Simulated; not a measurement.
Results of a calculation; reference values are marked as such.
Neutral copernicium, configuration [Rn] 5f14 6d10 7s2 (a chosen configuration; the ground configuration is not known). Code: a radial shooting solver on a logarithmic mesh with Libxc functionals. Model: non-relativistic Kohn-Sham, exchange-only PBE, spin-polarised, spherical densities, point nucleus; relativity is left out, which matters for an element this heavy.

X-ray form factor f0, the Fourier transform of the density (f0(0) = 112):

sin(theta)/lambda (1/angstrom)  f0 (electrons)
0.05                                   110.396
0.1                                    106.361
0.15                                   101.183
0.2                                     95.653
0.25                                    90.163
0.3                                     84.931
0.4                                     75.635
0.5                                     67.936
0.6                                     61.498
0.8                                     51.113
1                                       43.183
1.25                                    36.134
1.5                                     31.163
2                                       23.419

Timing: the calculation behind this took 0.48 s of wall time on one thread (processor not recorded).
